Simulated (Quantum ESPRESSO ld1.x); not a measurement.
Values are calculated unless marked as measured or tabulated.
Fm IV, 97 electrons, occupied as [Rn] 5f11.

Level of theory: Dirac Kohn-Sham, LDA (Slater exchange, VWN5 correlation), spin-unpolarised, spherical densities, point nucleus; open shells are shared between the two j in proportion to 2j + 1 (ld1.x of Quantum ESPRESSO 7.5).

Energy parts (hartree):
total: -34904.45
kinetic: 45255.28
electron-nucleus: -92367.82
Hartree: 12751.56
exchange-correlation: -543.47

Orbitals (lengths in bohr, moments of r in powers of bohr; r(max) is where P^2 peaks):
| orbital | occ. | eigenvalue (hartree) | r(max) |
|---|---|---|---|
| 1s1/2 | 2 | -5236.59 | 0.006892 |
| 2s1/2 | 2 | -1011.28 | 0.04246 |
| 2p1/2 | 2 | -977.344 | 0.02951 |
| 2p3/2 | 4 | -762.353 | 0.03956 |
| 3s1/2 | 2 | -262.615 | 0.1206 |
| 3p1/2 | 2 | -247.273 | 0.1110 |
| 3p3/2 | 4 | -196.654 | 0.1308 |
| 3d3/2 | 4 | -173.331 | 0.09982 |
| 3d5/2 | 6 | -163.619 | 0.1049 |
| 4s1/2 | 2 | -70.7865 | 0.2673 |
| 4p1/2 | 2 | -63.7309 | 0.2626 |
| 4p3/2 | 4 | -49.9792 | 0.3001 |
| 4d3/2 | 4 | -39.0665 | 0.2865 |
| 4d5/2 | 6 | -36.6301 | 0.2969 |
| 4f5/2 | 6 | -22.2350 | 0.2474 |
| 4f7/2 | 8 | -21.5581 | 0.2518 |
| 5s1/2 | 2 | -17.1290 | 0.5432 |
| 5p1/2 | 2 | -14.2226 | 0.5544 |
| 5p3/2 | 4 | -10.6349 | 0.6290 |
| 5d3/2 | 4 | -6.44070 | 0.6654 |
| 5d5/2 | 6 | -5.91050 | 0.6888 |
| 5f5/2 | 4.71429 | -1.32149 | 0.8135 |
| 5f7/2 | 6.28571 | -1.24463 | 0.8306 |
| 6s1/2 | 2 | -3.28607 | 1.135 |
| 6p1/2 | 2 | -2.40920 | 1.227 |
| 6p3/2 | 4 | -1.82831 | 1.437 |
| 6d3/2 | 0 | -0.89942 | 1.889 |
| 6d5/2 | 0 | -0.85661 | 1.979 |
| 7s1/2 | 0 | -0.90660 | 2.659 |

The highest occupied level is 5f7/2 at -33.868 eV. Summed over all electrons, <r^2> = 48.19 bohr^2, which gives a Langevin (diamagnetic) susceptibility term of -38.2 x 10^-6 cm^3/mol.

Time and hardware: the calculation behind this took 1 s (wall time) on one thread (processor not recorded).
